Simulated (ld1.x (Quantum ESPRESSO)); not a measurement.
## Logarithmic derivatives: Co, TM

cobalt, norm-conserving Troullier–Martins (Kleinman–Bylander form), made with ld1.x (Quantum ESPRESSO) 7.5 (LDA (PZ), scalar-relativistic). Core [Ne], reference 3s2 3p6 3d7 4s2 4p0. Waves: 3s (bound): rc 0.75 bohr; 3d (bound): rc 1.75 bohr; 3p (bound): rc 0.95 bohr. Local part: the p channel. Core correction: Bessel-smoothed model core, default radius (core density twice the valence density).

Occupied shells without a wave of their own: 4s. They enter only through the test configuration that unscreens the potential, and ld1.x also counts them in the model core charge.

The phase is arctan(r·u′/u) with u = r·R(r), unwrapped; energies in Ry, scanned from -9 to 5 Ry. A pole is an energy at which the radial function vanishes at the test radius. The pseudo phase is shifted by a multiple of π to meet the all-electron one at the reference energy, and phase errors are pseudo minus all-electron; the curves can meet again beyond the range given. Levels narrower than the energy grid can be missing from the lists of poles.

| channel | radius (bohr) | reference energy (Ry) | poles, all-electron | poles, pseudo | unbroken range about the reference energy with phases within 0.05 rad | phase error 1 Ry above the reference energy (rad) |
| --- | --- | --- | --- | --- | --- | --- |
| s | 1.91 | -7.49 | -7.41 | -7.41 | the whole range | -0.000 |
| p | 1.91 | -4.82 | -4.68 | -4.68 | the whole range | -0.000 |
| d | 1.91 | -0.62 | -0.18 | -0.18 | below 2.0 | +0.007 |

ld1.x takes every shell without a wave as core, so the model core holds the 4s electrons as well and exchange and correlation see them twice. This cancels in the reference configuration, but the file is broken for other ones, and its errors say nothing about a proper core correction.

Phases in the d channel:

```csv
E (Ry),all-electron,pseudo
-9.00,1.398,1.398
-8.76,1.396,1.396
-8.52,1.394,1.394
-8.28,1.391,1.391
-8.04,1.389,1.389
-7.80,1.386,1.386
-7.56,1.383,1.383
-7.32,1.380,1.380
-7.08,1.377,1.377
-6.84,1.373,1.373
-6.60,1.370,1.370
-6.36,1.366,1.366
-6.12,1.362,1.362
-5.88,1.358,1.358
-5.64,1.353,1.353
-5.40,1.348,1.349
-5.16,1.343,1.344
-4.92,1.338,1.338
-4.68,1.331,1.332
-4.44,1.325,1.325
-4.20,1.318,1.318
-3.96,1.310,1.310
-3.72,1.301,1.301
-3.48,1.290,1.291
-3.24,1.279,1.280
-3.00,1.266,1.267
-2.76,1.250,1.251
-2.52,1.231,1.232
-2.28,1.207,1.209
-2.04,1.176,1.178
-1.80,1.133,1.136
-1.56,1.067,1.071
-1.32,0.953,0.958
-1.08,0.699,0.705
-0.84,-0.055,-0.051
-0.60,-1.075,-1.074
-0.36,-1.450,-1.448
-0.12,-1.603,-1.599
0.12,-1.689,-1.683
0.36,-1.748,-1.741
0.60,-1.795,-1.786
0.84,-1.837,-1.825
1.08,-1.878,-1.862
1.32,-1.920,-1.899
1.56,-1.966,-1.939
1.80,-2.018,-1.982
2.04,-2.079,-2.031
2.28,-2.156,-2.090
2.52,-2.253,-2.160
2.76,-2.381,-2.249
3.00,-2.553,-2.362
3.24,-2.783,-2.509
3.48,-3.070,-2.699
3.72,-3.382,-2.938
3.96,-3.668,-3.211
4.20,-3.895,-3.484
4.44,-4.065,-3.722
4.68,-4.191,-3.912
4.92,-4.285,-4.058
```

The calculation behind this took 3.8 s of wall time on one thread (processor not recorded).
